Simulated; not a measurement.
All-electron atom: Al I in [Ne] 3s2 3p1.

All-electron calculation, scalar-relativistic Kohn-Sham, PBE, spin-polarised, spherical densities, finite nucleus; open shells are filled with parallel spins first; Fermi nuclear charge, rms radius 3.061 fm. Program: a radial shooting solver on a logarithmic mesh with Libxc functionals.

Energy parts (eV):
total: -6603.976
kinetic: 6616.018
electron-nucleus: -15793.811
Hartree: 3075.623
exchange-correlation: -501.805

Orbitals (lengths in bohr, moments of r in powers of bohr; <r^-3> diverges for s and p1/2; r(90%) holds 90 % of the orbital's charge):
| orbital | occ. | eigenvalue (eV) | <r^-3> | r(90%) | <1/r> | <r^4> |
|---|---|---|---|---|---|---|
| 1s up | 1 | -1511.076 | - | 0.215 | 12.63 | 0.0009830 |
| 1s down | 1 | -1511.031 | - | 0.215 | 12.63 | 0.0009828 |
| 2s up | 1 | -108.1069 | - | 0.991 | 2.339 | 0.4161 |
| 2s down | 1 | -108.0518 | - | 0.991 | 2.338 | 0.4158 |
| 2p up | 3 | -69.5924 | 35.76 | 1.02 | 2.209 | 0.4941 |
| 2p down | 3 | -69.5220 | 35.75 | 1.02 | 2.209 | 0.4927 |
| 3s up | 1 | -8.0458 | - | 3.90 | 0.5260 | 99.03 |
| 3s down | 1 | -7.2816 | - | 3.90 | 0.5326 | 99.28 |
| 3p up | 1 | -3.0102 | 1.350 | 5.40 | 0.3918 | 374.6 |
| 3p down | 0 | -2.2234 | 1.348 | 5.56 | 0.3878 | 424.0 |

The highest occupied level is 3p up at -3.010 eV. Spin moment in Bohr magnetons: 1.

Run time: the run behind this needed 0.15 s (wall time) on one thread (processor not recorded).
